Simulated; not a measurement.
Values are calculated unless marked as measured or tabulated.
C3+, 3 electrons, occupied as 1s1.75 2s1.25 (fractional occupations, a model configuration). Level of theory: scalar-relativistic Kohn-Sham, BLYP, spin-polarised, spherical densities, finite nucleus; open shells are filled with parallel spins first; Fermi nuclear charge, rms radius 2.4702 fm (a radial shooting solver on a logarithmic mesh with Libxc functionals).

Normalised radial functions P(r) = r R(r), r in bohr:

```
   r/bohr * 1s up, o 1s down, + 2s down (the largest magnitude, 1.75, reaches the edge; | marks zero, & curves that meet)
  0.01125                             |+   &
  0.01249                             |+   &
  0.01374                             | +  o*
  0.01513                             | +   &
  0.01679                             | +    &
  0.01848                             | +    &
  0.02034                             | +     &
  0.02257                             | +      &
  0.02484                             |  +     &
  0.02757                             |  +      &
  0.03035                             |  +       &
   0.0334                             |  +        &
  0.03706                             |   +        &
   0.0408                             |   +         &
  0.04491                             |   +          &
  0.04983                             |    +          &
  0.05485                             |    +           &
  0.06086                             |    +            &
    0.067                             |    +             o*
  0.07375                             |     +              &
  0.08183                             |     +               &
  0.09007                             |     +                &
  0.09995                             |      +                &
     0.11                             |      +                 &
   0.1211                             |      +                  &
   0.1344                             |      +                  &
   0.1479                             |      +                   &
   0.1628                             |      +                   &
   0.1807                             |     +                    &
   0.1989                             |     +                    &
   0.2207                             |    +                    &
   0.2429                             |    +                   &
   0.2674                             |   +                   &
   0.2967                             |  +                   &
   0.3266                             | +                  &
   0.3595                             +                  &
   0.3989                            +|                &
   0.4391                          +  |              &
   0.4872                        +    |            &
   0.5363                      +      |          &
   0.5903                     +       |        &
    0.655                   +         |      &
    0.721                 +           |    &
      0.8                +            |   &
   0.8806               +             |  &
   0.9694               +             | &
    1.076               +             |&
    1.184               +             |&
    1.303                +            &
    1.446                 +           &
    1.592                  +          &
    1.766                    +        &
    1.944                     +       &
     2.14                       +     &
    2.375                        +    &
    2.614                          +  &
    2.877                           + &
    3.193                            +&
    3.514                            +&
      3.9                             &
    4.293                             &
```

1s up: eigenvalue -348.40 eV, 0 radial nodes, <r> = 0.265 bohr, 90 % of the charge inside 0.474 bohr. 1s down: eigenvalue -342.89 eV, 0 radial nodes, <r> = 0.267 bohr, 90 % of the charge inside 0.478 bohr. 2s down: eigenvalue -56.374 eV, 1 radial node at r = 0.365 bohr, <r> = 1.26 bohr, 90 % of the charge inside 1.95 bohr.

Run time: the calculation behind this needed 0.21 s of wall time on one thread (processor not recorded).
